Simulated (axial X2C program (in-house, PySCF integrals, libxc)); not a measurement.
# Worked dissociation energy of AtBr⁻: HF, spin-free

Calculated with an axial X2C code built on PySCF integrals. Spin-free means the one-electron spin-free X2C Hamiltonian. Basis: At dyall-av2z [11s13p10d5f], Br dyall-av2z [8s9p6d] (cores contracted in-house); Gaussian nuclei, density fitting, unrestricted open shells. Masses: At 209.987 u, Br 78.918 u.

Molecular state: M_S = 1/2, Λ = 0 (beyond evenly filled blocks: σα).

| Property | Result |
| --- | --- |
| E(At) (2M_S = 1, M_L = 0) | -22867.458317 hartree |
| E(Br-) (2M_S = 0, M_L = 0) | -2604.551808 hartree |
| E(AtBr⁻) at Re | -25472.033050 hartree |
| ωe | 106.9 cm⁻¹ |
| ωexe | 0.676 cm⁻¹ |

Task: Work out De and D0.

Result: De = -22867.458317 + (-2604.551808) − (-25472.033050) = 0.02292 hartree = 0.624 eV. The zero-point energy is ωe/2 − ωexe/4 = 53 cm⁻¹ = 0.007 eV, so D0 = 0.617 eV.

One determinant describes the state; a PBE0 search over occupations chose it and may have missed a lower one. De is counted from the lowest determinant-based energies of the atoms at the same level, without counterpoise correction. Spin–orbit coupling changes these values markedly for this molecule (Re by over 0.02 Å or De by over 0.25 eV), so the spin-free numbers are a model. Spin-free De lacks the spin–orbit lowering of the heavy p-block atom, a tenth of an eV or more for 4p and 5p, up to an eV for 6p and one to two eV for 7p atoms, less what an open-shell molecule gains itself. Hartree–Fock gets electron affinities wrong, so its lowest charge split need not be the true one.

Hartree–Fock lacks correlation and underbinds, often by eV.

The levels of this run spread widely (ωe from 99 to 128 cm⁻¹), so these constants depend on the method.

Each atomic determinant is the lowest at this level and need not be a pure term. Totals compare only within one Hamiltonian and basis.

The run behind this (2 atoms in its input) needed 11 s (wall time) on one thread of Arm Neoverse N1. The host was shared, so the time is rough.
